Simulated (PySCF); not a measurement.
The PySCF input:
```python
from pyscf import gto, scf

mol = gto.Mole()
mol.atom = '''
    O    -1.22290000    0.87250000    1.46160000
    Si   -1.36670000   -0.31270000    0.48050000
    O    -2.57040000   -0.23750000   -0.67540000
    O    -1.63350000   -1.79030000    1.16750000
    O     0.01350000   -0.54220000   -0.46130000
    Si    1.35180000    0.32280000   -0.29640000
    O     1.13710000    1.52070000    0.76760000
    O     2.61180000   -0.66620000    0.07660000
    O     1.85180000    0.93060000   -1.74200000
    H    -2.45290000    0.48340000   -1.28590000
    H    -1.85470000   -2.45590000    0.52360000
    H     0.22360000    1.40400000    1.18110000
    H     2.38490000   -1.33880000    0.70980000
    H     1.52630000    1.80970000   -1.90720000
'''
mol.basis = 'pc-1'
mol.charge = -1
mol.verbose = 3
mol.build()

mf = scf.RHF(mol)
mf = mf.density_fit(auxbasis='def2-universal-jkfit')
mf.kernel()
```

Q: What does this run give for the Mulliken (on the basis functions themselves) charges in atom order, nuclear repulsion energy, total energy?

A: 
| Item | Result |
|---|---|
| Mulliken (on the basis functions themselves) charges in atom order | O1 -1.00, Si2 1.68, O3 -0.74, O4 -0.72, O5 -1.03, Si6 1.73, O7 -0.79, O8 -0.70, O9 -0.70, H10 0.23, H11 0.23, H12 0.34, H13 0.24, H14 0.23 |
| nuclear repulsion energy | 734.9534 Eh |
| total energy | -1105.1149 Eh |
